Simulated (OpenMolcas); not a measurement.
## Pa4+: effect of the metal basis and ligand basis

Pa4+ with 6 ligands (fluoride) in octahedral coordination (Oh) at 2.21 Å. A charge of +0.333 e stands 2.6 Å behind each ligand.

- Program: OpenMolcas 26.06
- Method: SS-CASPT2, IPEA 0.25 Eh, imaginary shift 0.1 Eh (closed shells correlated: 6s 6p and the ligand valence shells)
- Spin-orbit coupling: RASSI with atomic mean-field integrals over the reference wave functions

Fixed: active space 1 electron in 7 orbitals (5f), DKH2 Hamiltonian.

States (labels of O, the rotations of Oh). Energies in cm-1 above the lowest state or level, χT in cm3 K/mol.

```json
{"Run": "A", "Metal basis": "ANO-RCC-VDZP", "Ligand basis": "ANO-RCC-VDZP", "Ground state": "2A2", "First state of that spin": "2T2 2380", "First gap with spin-orbit (degeneracies)": "3400 (2, 4)", "Width of lowest J": "3402", "χT at 300 K": "0.169", "Cost": "roughly 28 core-seconds"}
{"Run": "B", "Metal basis": "ANO-RCC-VTZP", "Ligand basis": "ANO-RCC-VTZP", "Ground state": "2A2", "First state of that spin": "2T2 2430", "First gap with spin-orbit (degeneracies)": "3390 (2, 4)", "Width of lowest J": "3393", "χT at 300 K": "0.167", "Cost": "roughly 4 core-minutes"}
```

Against A, the width of the lowest J multiplet changes by -0.3 % in B.

Costs are those of the CASPT2 steps.

Roots that are degenerate in the reference are averaged as groups; the widest CASPT2 spread within a group is 310 cm-1 (the 3-fold group of multiplicity 2 near 7330 cm-1 above the lowest state of its run, A). Shifts and gaps below about the spread of the groups concerned are not significant. Over all roots computed the reference weight is 0.71 in A, 0.70 in B; a low but even weight reflects the number of correlated electrons. Splittings of an f shell from a small cluster at a set distance can be off by tens of per cent, mostly too small. No measured value stands beside these numbers; the geometry is a model, was not optimised and need not be the one that this ion takes.

Hardware for the timed runs behind this: one thread of Arm Neoverse V1. The hosts were shared with other jobs.
